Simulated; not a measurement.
Results at the PBE0-D4/def2-TZVP geometry: HOMO–LUMO gap (B3LYP/def2-TZVPP) 5.62 eV; size of the dipole moment (ωB97M-V/def2-TZVPP) 3.24 D; HOMO–LUMO gap (PBE/def2-TZVPP) 3.92 eV.

Each molecule was computed in one conformer, which needn't be the lowest.

Problem. Which molecule gave them?
A. `[F][Zr]([F])([F])[I]`
B. `[OH][Zr]([OH])([F])[F]`
C. `[OH][Zr]([F])([F])[SeH]`
D. `CC[N](CC)[Zr]([OH])([Cl])[N](C)C`

Solution. D. The others give `[OH][Zr]([OH])([F])[F]`: 8.62, 3.38, 6.84; `[OH][Zr]([F])([F])[SeH]`: 5.53, 2.48, 4.00; `[F][Zr]([F])([F])[I]`: 5.92, 0.11, 4.44.

B3LYP here is the variant with VWN-RPA as its local correlation; programs differ in this.

Wall times of runs on species here: PBE0-D4/def2-TZVP vibrational analysis (2 runs), 69 to 71 s each. They ran on 4 threads of Arm Neoverse V1. Shared hosts; development build.
